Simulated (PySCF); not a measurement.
Precursor series W F-CH3. Gas-phase values, no solvent. One relaxed conformer stands for each flexible species; it need not be the lowest.

Computed with TPSSh-D3(BJ)/def2-TZVP // r2SCAN-D4/def2-SVP (PySCF 2.14.0). All candidates: neutral, multiplicity 1. 

- LUMO = -4.56 eV
- HOMO–LUMO gap = 4.40 eV
- HOMO = -8.96 eV

Question: Identify which member has these values.
A) [W(F)3(CH3)3]
B) [W(F)5(CH3)]
C) [W(F)6]
D) [W(F)4(CH3)2]

Answer: B, [W(F)5(CH3)]. The others give [W(F)3(CH3)3]: -3.72 eV, 3.79 eV, -7.51 eV; [W(F)6]: -5.04 eV, 6.58 eV, -11.63 eV; [W(F)4(CH3)2]: -4.06 eV, 3.82 eV, -7.88 eV
